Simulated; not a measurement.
Values are calculated unless marked as measured or tabulated.
Es77+, configuration [Ar] 3d4 (the NIST ground configuration). Code: a radial shooting solver on a logarithmic mesh with Libxc functionals. Model: non-relativistic Kohn-Sham, LB94 model potential, spin-polarised, spherical densities, point nucleus; open shells are filled with parallel spins first (spin-orbit coupling, left out, can overturn this in heavy ions); relativity is left out, which matters for an element this heavy.

Radial electron density D(r) = 4 pi r^2 rho(r):

```
   r/bohr * D(r) (the largest magnitude, 167, reaches the edge; | marks zero)
0.0007237 |*
  0.00092 | *
  0.00116 |  *
 0.001475 |    *
  0.00186 |      *
 0.002365 |         *
 0.002982 |             *
 0.003791 |                   *
 0.004781 |                         *
 0.006078 |                               *
 0.007665 |                                     *
 0.009744 |                                         *
  0.01229 |                                         *
  0.01562 |                                       *
   0.0197 |                                      *
  0.02504 |                                        *
  0.03158 |                                               *
  0.04015 |                                                      *
  0.05063 |                                                    *
  0.06437 |                                         *
  0.08118 |                                *
   0.1032 |                                *
   0.1301 |                                  *
   0.1654 |                        *
   0.2086 |         *
   0.2652 | *
   0.3345 *
   0.4252 *
   0.5363 *
```

D(r) has 3 maxima, at r = 0.0114, 0.0438, 0.121 bohr, and minima at 0.0199, 0.0901 bohr, inside which lie 1.95, 11.35 electrons.

The calculation behind this took 0.14 s (wall time) on one thread (processor not recorded).
